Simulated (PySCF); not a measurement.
Isomers of C7H4NOP, mass 149.003 u with the commonest isotopes. The calculation used CAM-B3LYP/def2-SVPD in PySCF (dipole) on a GFN2-xTB geometry, gas phase. One conformer each, none proved a minimum here; rigid rotors.

Question: Order these by rotational constant A, largest first.
A. `C(#N)c1c(pc(C)o1)C#C`
B. `[CH:1]#[C:2][c:3]1[cH:4][n:5][cH:6][p:7][c:8]1[CH:9]=[O:10]` with P7–C8–C9–O10 0°
C. `[N:1]#[C:2][c:3]1[cH:4][cH:5][c:6]([CH:7]=[O:8])[p:9][cH:10]1` with C5–C6–C7–O8 180°

Answer: C (3605 MHz), A (1742 MHz), B (1501 MHz).

Question: Order these by rotational constant C, smallest first.
A. `[CH:1]#[C:2][c:3]1[cH:4][n:5][cH:6][p:7][c:8]1[CH:9]=[O:10]` with P7–C8–C9–O10 0°
B. `C#CC1=C(C#N)OC(C)=P1`
C. `[N:1]#[C:2][c:3]1[cH:4][cH:5][c:6]([CH:7]=[O:8])[p:9][cH:10]1` with C5–C6–C7–O8 180°

Answer: C (570.9 MHz), B (644.9 MHz), A (685.2 MHz).

Question: Order these by radius of gyration √(Σ m r²/M), largest first.
A. `[N:1]#[C:2][c:3]1[cH:4][cH:5][c:6]([CH:7]=[O:8])[p:9][cH:10]1` with C5–C6–C7–O8 180°
B. `C#CC1=C(C#N)OC(C)=P1`
C. `[CH:1]#[C:2][c:3]1[cH:4][n:5][cH:6][p:7][c:8]1[CH:9]=[O:10]` with P7–C8–C9–O10 0°

Answer: A (2.437 Å), B (2.296 Å), C (2.225 Å).

| SMILES | point group | Ia (u·Å²) | Ib (u·Å²) | Ic (u·Å²) | κ | μa (D) | μb (D) | μc (D) |
| --- | --- | --- | --- | --- | --- | --- | --- | --- |
| C#Cc1pc(C)oc1C#N | near Cs | 290.06 | 496.69 | 783.62 | -0.32 | 3.50 | 1.94 | 0.04 |
| N#Cc1ccc(C=O)pc1 | Cs | 140.20 | 745.01 | 885.22 | -0.93 | 0.97 | 2.56 | 0.00 |
| C#Cc1cncpc1C=O | Cs | 336.59 | 400.99 | 737.58 | 0.41 | 2.25 | 1.69 | 0.00 |

Cost: 3 timed runs behind this (TDDFT CAM-B3LYP/def2-SVPD; inputs of 14 atoms) needed 49 s to 2.5 min of wall time each, on one thread of Arm Neoverse V1 or Arm Neoverse V2 (where recorded). Some hosts were shared, so the times are rough.
